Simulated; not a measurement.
Values are calculated unless marked as measured or tabulated.
Np17+, configuration [Xe] 4f14 5d8 (the NIST ground configuration). Code: a radial shooting solver on a logarithmic mesh with Libxc functionals. Model: Dirac Kohn-Sham, exchange-only PBE, spin-unpolarised, spherical densities, finite nucleus; open shells fill j = l - 1/2 first; Fermi nuclear charge, rms radius 5.7436 fm.

Unscreened Slater integrals over Kohn-Sham orbitals (cm^-1). Large and small components are both included.

F0(5d5/2,5d5/2): 243130
F2(5d5/2,5d5/2): 129820
F4(5d5/2,5d5/2): 89352
F0(5d5/2,5d3/2): 246150
F2(5d5/2,5d3/2): 131230
G2(5d5/2,5d3/2): 130810
G4(5d5/2,5d3/2): 90044
F0(5d5/2,5p3/2): 254850
F2(5d5/2,5p3/2): 135320
G1(5d5/2,5p3/2): 170590
G3(5d5/2,5p3/2): 108490
F0(5d5/2,5p1/2): 264740
G3(5d5/2,5p1/2): 100630
F0(5d3/2,5d3/2): 249340
F2(5d3/2,5d3/2): 132970
F0(5d3/2,5p3/2): 258510
F2(5d3/2,5p3/2): 137900
G1(5d3/2,5p3/2): 174930
G3(5d3/2,5p3/2): 111380
F0(5d3/2,5p1/2): 269070
G1(5d3/2,5p1/2): 167250
F0(5p3/2,5p3/2): 269100
F2(5p3/2,5p3/2): 145500
F0(5p3/2,5p1/2): 281490
G2(5p3/2,5p1/2): 143580
F0(5p1/2,5p1/2): 296880

Timing: the calculation behind this needed 0.15 s (wall time) on one thread (processor not recorded).
